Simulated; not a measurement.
Question: The mean radii <r> (bohr) of the occupied orbitals of an atom or ion are listed with their occupations. Method: scalar-relativistic Kohn-Sham, HCTH/407, spin-polarised, spherical densities, finite nucleus; Fermi nuclear charge, rms radius of each element as measured or else 0.836 A^(1/3) + 0.57 fm; computed with a radial shooting solver on a logarithmic mesh with Libxc functionals.

orbital  occ.      <r>
1s down     1  0.01181
1s up       1  0.01181
2s up       1  0.04951
2s down     1  0.04951
2p up       3  0.04750
2p down     3  0.04750
3s up       1   0.1281
3s down     1   0.1281
3p up       3   0.1346
3p down     3   0.1346
3d up       5   0.1230
3d down     5   0.1230
4s up       1   0.2747
4s down     1   0.2747
4p up       3   0.3001
4p down     3   0.3001
4d up       5   0.3099
4d down     5   0.3098
4f up       7   0.2990
4f down     7   0.2989
5s up       1   0.5556
5s down     1   0.5552
5p up       3   0.6312
5p down     3   0.6307
5d up       5   0.7268
5d down     5   0.7263
6s up       1    1.210
6s down     1    1.214
6p up       3    1.515
6p down     3    1.524
5f up       7    1.020
5f down     5    1.028

Name the element and its charge. Open shells, if any, are filled with parallel spins first.

Answer: Z = 101, mendelevium, charge +3: Md3+ in [Rn] 5f12. The 1s radius gives Z: for a bare nucleus <r> = (2 gamma + 1)/(2Z) with gamma = sqrt(1 - (Z/c)^2), 0.01164 bohr for Z = 101, and screening makes it slightly larger (0.01181 here). The occupations add up to 98, and the charge is Z minus that.

The calculation behind this needed 0.46 s (wall time) on one thread (processor not recorded).
